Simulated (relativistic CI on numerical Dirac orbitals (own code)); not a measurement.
Rf79+: q coefficients and field-shift factors

Method of calculation: Dirac-Coulomb-Breit CI, orbitals from a KLI potential per configuration, derivatives by finite differences, unscaled Slater integrals, QED left out (own radial code, finite nucleus).

Configuration list (outside the closed core [Ne]): 3s2 3p6 3d7, 3s2 3p5 3d8, 3s2 3p4 3d9, 3s 3p6 3d8, 3p6 3d9, 3s 3p5 3d9, 3s2 3p6 3d6 4s, 3s2 3p6 3d6 4p. Levels of other configurations are missing.

With x = (α/α₀)² − 1 an excitation energy changes as ω = ω₀ + qx; K = 2q/ω₀ is the relative enhancement. Terms are leading LS components, so labels can repeat. The field-shift factor is F = δν/δ⟨r²⟩ for the transition from the lowest level.

Lowest level 3s2 3p6 3d7 4F_9/2.

```
               Level  ω₀ (cm⁻¹)   q (cm⁻¹)  F (GHz/fm²)
  3s2 3p6 3d7 2P_3/2     175430      32420         1.54
  3s2 3p6 3d7 2D_5/2     280764      44340         10.9
  3s2 3p6 3d7 4F_7/2    2743625  2.907e+06          446
  3s2 3p6 3d7 4F_9/2    2807410   2.88e+06          446
  3s2 3p6 3d7 4P_3/2    2879420  2.929e+06          451
 3s2 3p6 3d7 2H_11/2    2904241  2.861e+06          450
  3s2 3p6 3d7 4P_5/2    2910219  2.926e+06          450
  3s2 3p6 3d7 2P_1/2    2915572  2.921e+06          445
  3s2 3p6 3d7 2F_7/2    3021232  2.902e+06          452
  3s2 3p6 3d7 2F_5/2    3066784   2.91e+06          453
  3s2 3p6 3d7 2D_3/2    3317525  2.939e+06          465
  3s2 3p6 3d7 4F_5/2    5567184  5.813e+06          893
  3s2 3p6 3d7 4P_3/2    5630882  5.827e+06          892
  3s2 3p6 3d7 2H_9/2    5659757  5.774e+06          895
  3s2 3p6 3d7 2G_7/2    5692783  5.782e+06          892
  3s2 3p6 3d7 4P_1/2    5697348   5.82e+06          889
  3s2 3p6 3d7 2D_5/2    6029854  5.832e+06          906
3s2 3p5 3d8 4G°_11/2    7169964  3.338e+06          845
 3s2 3p5 3d8 2D°_5/2    7326347  3.367e+06          835
 3s2 3p5 3d8 2F°_7/2    7342835  3.366e+06          832
 3s2 3p5 3d8 4F°_9/2    7407524  3.355e+06          850
 3s2 3p5 3d8 2P°_1/2    7577194  3.391e+06          859
 3s2 3p5 3d8 2F°_7/2    7748623  3.398e+06          859
```

At this charge energies of transitions that change n are usually good to better than 1 %, and those within a shell (Δn = 0) to a few per cent.

Which transition from the lowest level has the largest |K|?

3s2 3p6 3d7 4F_7/2 at 2743625 cm⁻¹, K = 2.12.
